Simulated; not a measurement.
C2H7ClO2Si2, SMILES `C=C[Si@H](O)[Si@@H](O)Cl` at its PBE0-D4/def2-TZVP geometry, where that method's forces vanish. Total charge 0; spin multiplicity 1.

| atom | x (Å) | y (Å) | z (Å) |
| --- | --- | --- | --- |
| C1 | -1.6840 | 0.2348 | 1.6874 |
| C2 | -0.5111 | 0.8599 | 1.6318 |
| Si3 | 0.8262 | 0.4392 | 0.4216 |
| O4 | 1.4002 | 1.8695 | -0.1785 |
| Si5 | 0.0045 | -0.8973 | -1.3271 |
| O6 | 1.2044 | -0.9134 | -2.4521 |
| Cl7 | -0.3747 | -2.8163 | -0.6421 |
| H8 | -2.4373 | 0.4868 | 2.4284 |
| H9 | -1.9486 | -0.5665 | 1.0023 |
| H10 | -0.3143 | 1.6524 | 2.3531 |
| H11 | 1.9281 | -0.3177 | 1.0867 |
| H12 | 2.1354 | 1.8168 | -0.7917 |
| H13 | -1.2800 | -0.4682 | -1.9438 |
| H14 | 1.0512 | -1.3801 | -3.2761 |

Question: For each bond, give half the difference of the two atoms' forces along it (eV/Å; positive pushes the atoms apart) under PBE-D4, r2SCAN-D4, B3LYP-D4, ωB97M-V in def2-TZVPP. (Estimate.)

Answer: The calculation gave: 
| bond | length (Å) | PBE-D4 | r2SCAN-D4 | B3LYP-D4 | ωB97M-V |
| --- | --- | --- | --- | --- | --- |
| C1–C2 | 1.330 | 0.36 | 0.21 | 0.12 | 0.03 |
| C1–H8 | 1.086 | 0.02 | -0.08 | -0.09 | -0.06 |
| C1–H9 | 1.087 | 0.02 | -0.05 | -0.08 | -0.04 |
| C2–Si3 | 1.852 | -0.14 | -0.07 | 0.02 | 0.06 |
| C2–H10 | 1.090 | 0.06 | -0.03 | -0.09 | -0.08 |
| Si3–O4 | 1.654 | 0.33 | 0.06 | 0.13 | 0.15 |
| Si3–Si5 | 2.349 | -0.18 | -0.03 | -0.04 | -0.11 |
| Si3–H11 | 1.493 | 0.03 | -0.01 | -0.13 | -0.16 |
| O4–H12 | 0.959 | 0.33 | 0.01 | -0.02 | -0.06 |
| Si5–O6 | 1.645 | 0.33 | 0.05 | 0.12 | 0.15 |
| Si5–Cl7 | 2.073 | 0.15 | 0.06 | 0.20 | 0.08 |
| Si5–H13 | 1.488 | 0.03 | -0.03 | -0.14 | -0.17 |
| O6–H14 | 0.959 | 0.33 | 0.02 | -0.02 | -0.06 |

B3LYP here is the variant with VWN-RPA as its local correlation; programs differ in this.

Results of the Gaussian-basis code of the program.

Wall times of runs on this molecule (14 atoms): PBE0-D4/def2-TZVPP single point, 1.9 s; PBE-D4/def2-TZVPP single point, 2.2 s; r2SCAN-D4/def2-TZVPP single point, 2.4 s; B3LYP-D4/def2-TZVPP single point, 2.5 s; wB97M-V/def2-TZVPP single point, 3.6 s; PBE0-D4/def2-TZVP relaxation, 37 s. They ran on one NVIDIA H100 GPU, with 2 threads of AMD EPYC 7R13. The hosts and some GPUs were shared, so the times are rough. The program was a development build.
